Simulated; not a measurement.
Computed with an electronic-structure code on PBE0-D4/def2-TZVP structures; ΔE is electronic, products minus reactants. CCSD(T)/CBS adds triple-zeta CCSD(T) − MP2 to the extrapolated MP2 energy (def2 sets, frozen cores). This one scheme is used for every species. Functionals use def2-TZVPP.

Consider the hydrogenolysis of a C–F bond: `FC1CCC1(F)F` + H₂ → `FC1(F)CCC1` + H–F.

| level | ΔE (kJ/mol) |
| --- | --- |
| B2PLYP | -104.8 |
| SCS-MP2/def2-QZVPP | -112.7 |

(1) What does CCSD(T)/CBS give? (Best estimate.)

(2) What do rigid-rotor, harmonic-oscillator terms from PBE0-D4/def2-TZVP frequencies (298.15 K, 1 bar) make of the CCSD(T)/CBS value? (Estimate.)

Largest T1 diagnostic among the species: 0.011.

Answers

(1) The program gave: -111.4 kJ/mol. The listed levels differ from it by 6.6, -1.3 kJ/mol.

(2) The program gave: ΔZPE = +18.7 kJ/mol, ΔH = -94.8 kJ/mol, ΔS = 23 J/(mol·K), ΔG = -101.8 kJ/mol.

From BLYP to BHLYP (50 % exact exchange), in def2-TZVPP and without D4, ΔE moves by −10.1 kJ/mol. Leaving LDA and LC-ωPBE aside and taking each functional with its dispersion term where it has one, the values, not all of them listed here, spread over 19.8 kJ/mol, from PBE-QIDH to BLYP-D4. LDA lies +3.7 kJ/mol from PBE without D4. At CCSD(T), def2-SVP lies +15.8 kJ/mol from the extrapolated value and def2-TZVPP +3.7 kJ/mol.

CCSD(T)/CBS has its own doubt, a few kJ/mol and more with outer-core shells, so smaller differences from it don't rank the levels.

Wall times of runs on species here (2 to 12 atoms): CCSD(T)/def2-QZVPP single point (2 runs), 0.15 to 0.75 s each on 2 threads; LC-wPBE/def2-TZVPP single point, 3.7 s on 4 threads; PBE0-D4/def2-TZVP relaxation (4 runs), 0.15 to 34 s each on 2 to 4 threads; CCSD(T)/def2-TZVPP single point (4 runs), 0.1 s to 6.3 min each on 2 to 4 threads. The processor was Intel Xeon Platinum 8259CL (where recorded). Some hosts were shared with other jobs. The program was a development build.
